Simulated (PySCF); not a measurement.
## A survey of 17O NMR shifts

Computational details: GIAO PBE0/pcSseg-1 shieldings, geometry: GFN2-xTB, in PySCF 2.14.0 with density-fitted response routines (averaged over atoms made equivalent by symmetry, fast rotation or ring inversion, a single conformation, isolated molecule, non-relativistic).

Shieldings were converted by a linear fit to measured shifts: 17O: δ = 266.70 − 0.911σ (rms 10.7 ppm, 155 shifts, 12.2 ppm with the 3 outliers that the fit left out vs liquid water, solution or neat liquid). A few per cent of atoms miss by over 2 rms, more outside the fitted compound classes.

Question: Give the 17O shifts of `C#C[C@@H]1C[C@H]1O[Si](C)(O)O`, `O=Cc1cc2occc2o1`, `[SiH3]C[C@@H]1COC[Si@H](Cl)O1`, `CO[SiH](OC)c1ccco1`, `O=C(O)C(F)=C1CC1`.

Answer: 
```tsv
compound	environment	δ (ppm)
[CH:1]#[C:2][C@@H:3]1[CH2:4][C@H:5]1[O:6][Si:7]([CH3:8])([OH:9])[OH:10]	O6: oxygen bonded to C, Si	24.9
[CH:1]#[C:2][C@@H:3]1[CH2:4][C@H:5]1[O:6][Si:7]([CH3:8])([OH:9])[OH:10]	O10: oxygen bonded to Si, H	19.8
[CH:1]#[C:2][C@@H:3]1[CH2:4][C@H:5]1[O:6][Si:7]([CH3:8])([OH:9])[OH:10]	O9: oxygen bonded to Si, H	12.2
[O:1]=[CH:2][c:3]1[cH:4][c:5]2[o:6][cH:7][cH:8][c:9]2[o:10]1	O1: aldehyde oxygen	534.5
[O:1]=[CH:2][c:3]1[cH:4][c:5]2[o:6][cH:7][cH:8][c:9]2[o:10]1	O10: aromatic ring oxygen	188.7
[O:1]=[CH:2][c:3]1[cH:4][c:5]2[o:6][cH:7][cH:8][c:9]2[o:10]1	O6: aromatic ring oxygen	187.5
[SiH3:1][CH2:2][C@@H:3]1[CH2:4][O:5][CH2:6][Si@H:7]([Cl:8])[O:9]1	O9: oxygen bonded to C, Si, in a 6-membered ring	28.5
[SiH3:1][CH2:2][C@@H:3]1[CH2:4][O:5][CH2:6][Si@H:7]([Cl:8])[O:9]1	O5: ether oxygen	-15.9
[CH3:1][O:2][SiH:3]([O:4][CH3:5])[c:6]1[cH:7][cH:8][cH:9][o:10]1	O10: aromatic ring oxygen	245.6
[CH3:1][O:2][SiH:3]([O:4][CH3:5])[c:6]1[cH:7][cH:8][cH:9][o:10]1	O2/4: oxygen bonded to C, Si (×2)	-19.6
[O:1]=[C:2]([OH:3])[C:4]([F:5])=[C:6]1[CH2:7][CH2:8]1	O1: carbonyl oxygen	342.8
[O:1]=[C:2]([OH:3])[C:4]([F:5])=[C:6]1[CH2:7][CH2:8]1	O3: acid hydroxyl oxygen	145.3
```

Question: Order these by 17O shift, lowest first.
A. COc1ccccp1
B. CO[Si@@H]1C[C@@H](C[SiH3])[SiH2]1
C. C=Cc1oc(C)cp1

Answer: B (-29.5 ppm, oxygen bonded to C, Si), A (104.7 ppm, ether oxygen), C (288.1 ppm, aromatic ring oxygen).

In solution the two oxygens of a carboxylic acid give one averaged line by proton exchange, and hydrogen bonding shields acid and N–H amide carbonyl oxygens by tens of ppm; neither is in these numbers.

Time and hardware: 8 timed runs behind this (PBE0/pcSseg-1 NMR shielding; inputs of 13 to 22 atoms) needed 28 to 93 s of wall time each (median 54 s), on one thread of various Arm Neoverse and Intel Xeon processors (where recorded). Some hosts were shared, so the times are rough.
